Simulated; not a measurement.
Reactions of F2H2Si (`F[SiH2]F`).

Gas-phase electronic energies from the program, PBE0-D4/def2-TZVP geometries. CBS: MP2 limit from def2 TZ/QZ plus the TZ coupled-cluster correction, frozen cores. This one scheme is used for every species. Functionals use def2-TZVPP. One conformer a species, not always the lowest.

```csv
reaction,PBE0-D4 (kJ/mol),CCSD/CBS(def2) (kJ/mol),ωB97M-V (kJ/mol)
`F[SiH2]F` + `OC(O)F` → `OC(F)O[SiH2]F` + H–F,40,41,42
`F[SiH2]F` + `C#CO` → `C#CO[SiH2]F` + H–F,46,45,49
`F[SiH2]F` + `[NH2][AlH2]` → `F[SiH2][NH][AlH2]` + H–F,68,73,74
`F[SiH2]F` + `BBC=C` → `BB[SiH2]F` + `C=CF`,225,254,241
`F[SiH2]F` + `F[SiH](Cl)C#C[SiH2]Cl` → `F[SiH2]C#C[SiH2]Cl` + `F[SiH](F)Cl`,-3,-2,-3
`F[SiH2]F` + `CO[SiH2]N` → `CO[SiH2]N[SiH2]F` + H–F,69,74,76
`F[SiH2]F` + `N[Si](F)(Cl)Cl` → `F[SiH2]N[Si](F)(Cl)Cl` + H–F,73,79,80
```

(1) Give the CCSD(T)/CBS values in the same order. (Estimate.)

Largest T1 diagnostic: 0.014, for `BB[SiH2]F`.

Answers

(1) The program gave: 39, 43, 71, 253, -2, 72, 76 kJ/mol.

Wall times of runs on species here: PBE0-D4/def2-TZVP vibrational analysis (15 runs), 1.2 s to 4.3 min each. They ran on 2 to 4 threads of various Arm Neoverse and Intel Xeon processors (where recorded), plus one NVIDIA H100 GPU for 2 of the runs. Some shared hosts and GPUs; development build.
